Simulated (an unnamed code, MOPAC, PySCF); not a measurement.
Noncovalent pair: GeH4 (SMILES [GeH4]) (first 5 atoms) with CH4S (SMILES CS); geometry from B3LYP-D3(BJ)/def2-TZVP, rigid monomers moved along the line of their centres of mass till Ge1···S7 is 4.30 Å.
(charge 0, multiplicity 1):
```xyz
11

Ge     0.000     0.134     0.162
H     -1.524     0.285     0.226
H      0.418    -1.236     0.716
H      0.681     1.245     0.973
H      0.460     0.232    -1.305
C      1.033    -0.360     4.549
S     -0.778    -0.287     4.366
H      1.503    -0.759     3.652
H      1.364     0.668     4.690
H      1.318    -0.945     5.420
H     -0.979    -1.602     4.180
```

Counterpoise-corrected where a basis set is named; no monomer relaxation. Rows marked so take none.

Correlated levels freeze the cores. Filled d and f shells under p-block atoms count as core. CBS(a, b) extrapolates the correlation energy as X⁻³ and adds the Hartree–Fock energy of set b. Rows in 3-21G, 6-31G*, LANL2DZ carry no dispersion term and start afresh at each structure (6-31G* with six Cartesian d functions); the Pople sets are all-electron and without relativity. MP2/6-31G* freezes PySCF's default core, which leaves 3d correlated. LANL2DZ brings its own core potentials from Na on. The state reached by AM1 isn't checked.

Codes used: the unnamed code with Gaussian orbitals; MOPAC for AM1 (differences of heats of formation); PySCF for 3-21G rows, 6-31G* rows, LANL2DZ rows, the dispersion terms.

Other levels give for the interaction energy: PBE/def2-TZVPPD -0.70; B3LYP/def2-TZVPPD -0.04; B3LYP-D3(BJ)/def2-TZVPPD -1.55; wB97M-V/def2-TZVPPD -1.41; MP2/CBS(def2-SVPD, def2-TZVPPD) + ΔCCSD(T)/def2-SVPD -1.33 kcal/mol.

Common cheap choices:

```
level                            interaction energy (kcal/mol)  less -1.33 (MP2/CBS(def2-SVPD, def2-TZVPPD) + ΔCCSD(T)/def2-SVPD)
-------------------------------  -----------------------------  -----------------------------------------------------------------
AM1                                                      -0.11                                                               1.22
HF/6-31G* (no counterpoise)                              -0.24                                                               1.09
BP86/6-31G* (no counterpoise)                             0.11                                                               1.44
B3LYP/3-21G (no counterpoise)                            -1.34                                                              -0.01
B3LYP/6-31G*                                              0.12                                                               1.45
B3LYP/6-31G* (no counterpoise)                           -0.21                                                               1.12
B3LYP/LANL2DZ (no counterpoise)                          -0.28                                                               1.06
MP2/6-31G* (no counterpoise)                             -1.01                                                               0.33
```
